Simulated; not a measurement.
`CS[Si]O[SiH3]` + `BCO` → `BCO[SiH3]` + `CS[Si]O`  (ligand exchange at the Si–O bond)

Isolated molecules relaxed with PBE0-D4/def2-TZVP; ΔE leaves out vibrations. CBS: MP2 limit from def2 TZ/QZ plus the TZ coupled-cluster correction, frozen cores. This one scheme is used for every species. DFT in def2-TZVPP. Each species was taken in one conformer, which may not be the lowest. Close contacts that the SMILES don't draw, and that count in the energies: O···B 1.68 Å in `BCO`.

```json
{"level": "r2SCAN-D4", "ΔE (kJ/mol)": "10.0"}
{"level": "ωB97X-V", "ΔE (kJ/mol)": "4.4"}
{"level": "CCSD(T)/def2-TZVPP", "ΔE (kJ/mol)": "11.2"}
{"level": "MP2/CBS(def2)", "ΔE (kJ/mol)": "8.8"}
```

Problem. What does CCSD(T)/CBS give? (Best estimate.)

Solution. The calculation gave: +7.1 kJ/mol. The listed levels differ from it by 2.9, -2.7, 4.1, 1.7 kJ/mol.

Largest T1 diagnostic among the species: 0.014.

In def2-TZVPP, CCSD(T) changes the Hartree–Fock value by +33.8 kJ/mol (the triples alone add +5.6 kJ/mol) and MP2 changes it by +35.5 kJ/mol. From PBE to PBE0 (25 % exact exchange), in def2-TZVPP and without D4, ΔE moves by −4.3 kJ/mol.

CCSD(T)/CBS has its own doubt, a few kJ/mol and more with outer-core shells, so smaller differences from it don't rank the levels.

Wall-clock times of runs on species here (8 to 11 atoms): PBE0-D4/def2-TZVPP single point (4 runs), 1.6 to 2.9 s each; PBE0-D4/def2-TZVP vibrational analysis (3 runs), 49 s to 2.1 min each. They ran on 2 to 4 threads of various AMD EPYC, Arm Neoverse and Intel Xeon processors. The hosts were shared, and the program was a development build.
